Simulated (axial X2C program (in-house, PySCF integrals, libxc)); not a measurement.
## Excited states of ThN⁺ by EOM-EE-CCSD

Computed with an axial X2C code built on PySCF integrals: two-component X2C with atomic mean-field Coulomb and Gaunt terms, Gaussian nuclei, basis Th dyall-cv3z, N dyall-av3z with contracted cores.

R = 1.765 Å (near the PBE0 minimum at charge 1 of the determinant lowest at the starting distance; the state shown can have its own minimum elsewhere).

Vertical excitation energies from the closed-shell determinant state of ThN⁺:

| Ω | excitation (eV) | cm⁻¹ | hole of the leading pair | particle of the leading pair | weight of the pair (for Ω = 0 its time-reversed partner can hold as much again) | singles weight |
| --- | --- | --- | --- | --- | --- | --- |
| 0⁻ | 1.667 | 13444 | 48% N pσ, 23% Th dσ, 11% Th pσ | 60% Th sσ, 13% N pσ, 9% Th pσ | 0.46 | 0.93 |
| 1 | 1.668 | 13453 | 48% N pσ, 23% Th dσ, 11% Th pσ | 60% Th sσ, 13% N pσ, 9% Th pσ | 0.93 | 0.93 |
| 0⁺ | 1.963 | 15832 | 47% N pσ, 23% Th dσ, 10% Th pσ | 59% Th sσ, 12% N pσ, 12% Th pσ | 0.46 | 0.92 |
| 1 | 2.318 | 18694 | 47% N pσ, 24% Th dσ, 11% Th pσ | 92% Th dδ | 0.92 | 0.92 |
| 2 | 2.383 | 19224 | 47% N pσ, 24% Th dσ, 10% Th pσ | 92% Th dδ | 0.86 | 0.92 |
| 3 | 2.636 | 21260 | 47% N pσ, 24% Th dσ, 11% Th pσ | 92% Th dδ | 0.92 | 0.92 |

This point took 3 min on 1 thread of Arm Neoverse N1 (shared host).

Reference electrons by ω block (each with its −ω partner): 1/2: 28, 3/2: 14, 5/2: 5, 7/2: 1. 16 electrons of ThN⁺ correlated (inner shells frozen), 88 natural virtual spinors (a truncated set); levels can be off by some tenths of an eV. Roots sought by Ω: (0: 5, 1: 4, 2: 3, 3: 1); rows need 60 % singles weight and stop where some Ω has no more roots. Missing are any skipped roots, higher Ω and states of a further excitation; these come out far too high here and may in truth be low or lowest. T1 of the reference 0.026 (Lee–Taylor). Number of frozen shells: Th 5 s, 4 p, 3 d, 1 f; N 1 s. Large amplitudes in the reference (orbital relaxation or multireference character) lower the reliability.
